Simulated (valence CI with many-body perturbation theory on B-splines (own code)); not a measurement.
## Forbidden lines of Cf LXXVII

Computed by configuration interaction combined with many-body perturbation theory (CI+MBPT): four valence electrons over a frozen Dirac-Fock core [Ar], radial functions for each j: 9 s, 9 p, 10 d, 8 f, 5 g, 3 h, 1 i, with the one-electron correlation potential Σ1 (screened to all orders), the two-electron term Σ2, the three-electron term Σ3, Breit, model QED; selected single and double excitations, second order for the rest (own B-spline code, finite nucleus).

The last digits are not significant, and no measured levels were compared; by estimate large intervals hold to a few tenths of a per cent, small ones and those within an open d or f shell to about a per cent. Only levels of the ground parity were solved; by the run's estimate the other parity begins above the list, which can be wrong where configurations are misplaced.

Lines 1 to 5 of 5 in falling wavelength, among levels below 2404400 cm⁻¹, chosen from the decays that carry over 1 % of a level's rate. Wavelengths and rates use the calculated energies. Electric multipoles are in the length gauge, E1 and E2 with the static RPA response of the core. S is in atomic units (e²a₀⁴ for E2 and M2, e²a₀⁶ for E3), for M1 in squared Bohr magnetons. Weak lines are less certain than strong ones. Lines between different terms over intervals too small for the method are left out, as are lines whose strength nearly cancels.

Levels are named by their leading jj configuration (3d3/2^4 stands for four electrons in 3d with j = 3/2), which in mixed levels can hold well under half, so a name can repeat and another be missing.

```
λ vac (nm)                Upper                Lower  Type   A (s⁻¹)  S (a.u.)
     308.5  (3d3/2^3 3d5/2) J=3  (3d3/2^3 3d5/2) J=2    M1  2.80e+02  2.13e+00
     101.9  (3d3/2^3 3d5/2) J=3  (3d3/2^3 3d5/2) J=4    M1  5.94e+03  1.63e+00
     54.45  (3d3/2^3 3d5/2) J=2  (3d3/2^3 3d5/2) J=1    M1  5.65e+04  1.69e+00
     4.771  (3d3/2^3 3d5/2) J=1        (3d3/2^4) J=0    M1  2.05e+08  2.47e+00
     4.387  (3d3/2^3 3d5/2) J=2        (3d3/2^4) J=0    E2  1.13e+05  8.22e-05
```

Time and hardware: the run behind this needed 34 s of wall time on one thread of Intel Xeon 6975P-C (Granite Rapids). The host was shared with other jobs.
